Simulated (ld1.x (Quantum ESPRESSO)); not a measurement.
Logarithmic derivatives: berkelium, TM

```json
{
  "Element": "berkelium (Bk)",
  "Generator": "ld1.x (Quantum ESPRESSO) 7.5",
  "Type": "norm-conserving Troullier–Martins (Kleinman–Bylander form)",
  "Functional": "PBEsol",
  "Relativity": "scalar-relativistic",
  "Frozen core": "[Xe] 4f14 5d10 6s2",
  "Valence charge": "17",
  "Reference configuration": "5f9 6p6 6d0 7s1 7p0 (charge +1)",
  "Partial waves": "6p (bound): rc 2.78 bohr; 6d (bound, empty): rc 4.52 bohr; 5f (bound): rc 1.70 bohr; 7s (bound): rc 2.78 bohr",
  "Local potential": "the s channel",
  "Core correction": "a·sin(br)/r model core, default radius (core density twice the valence density)"
}
```

The phase is arctan(r·u′/u) with u = r·R(r), unwrapped; energies in Ry, scanned from -4 to 5 Ry. A pole is an energy at which the radial function vanishes at the test radius. The pseudo phase is shifted by a multiple of π to meet the all-electron one at the reference energy, and phase errors are pseudo minus all-electron; the curves can meet again beyond the range given. Levels narrower than the energy grid can be missing from the lists of poles.

Task: For each channel, where are the poles, and over which energies does the pseudopotential scatter like the atom?

Result:

```csv
channel,radius (bohr),reference energy (Ry),"poles, all-electron","poles, pseudo",unbroken range about the reference energy with phases within 0.05 rad,phase error 1 Ry above the reference energy (rad)
s,4.92,-0.68,"-0.46, 1.78","-0.46, 1.43, 3.31",below 0.2,-0.111
p,4.92,-2.23,"0.19, 2.72","0.35, 3.34",below -0.6,+0.002
d,4.92,-0.48,"-0.38, 1.31, 4.16","-0.38, 1.47, 4.92",below 0.1,+0.147
f,4.92,-0.74,"0.91, 3.08","1.11, 4.07",below 0.0,+0.319
```

Phases in the p channel:

```tsv
E (Ry)	all-electron	pseudo
-4.00	1.462	1.462
-3.76	1.458	1.458
-3.52	1.453	1.453
-3.28	1.448	1.448
-3.04	1.442	1.442
-2.80	1.435	1.435
-2.56	1.426	1.426
-2.32	1.413	1.413
-2.08	1.410	1.410
-1.84	1.393	1.393
-1.60	1.373	1.373
-1.36	1.344	1.345
-1.12	1.299	1.302
-0.88	1.216	1.223
-0.64	0.989	1.030
-0.40	-0.229	0.139
-0.16	-1.306	-1.176
0.08	-1.519	-1.455
0.32	-1.617	-1.562
0.56	-1.694	-1.629
0.80	-1.791	-1.690
1.04	-1.992	-1.767
1.28	-2.879	-1.904
1.52	-4.213	-2.326
1.76	-4.491	-3.797
2.00	-4.591	-4.372
2.24	-4.646	-4.529
2.48	-4.683	-4.601
2.72	-4.712	-4.645
2.96	-4.739	-4.676
3.20	-4.765	-4.700
3.44	-4.796	-4.721
3.68	-4.839	-4.742
3.92	-4.910	-4.763
4.16	-5.081	-4.787
4.40	-5.941	-4.819
4.64	-7.373	-4.867
4.88	-7.631	-4.957
```

The calculation behind this took 2.2 s of wall time on one thread (processor not recorded).
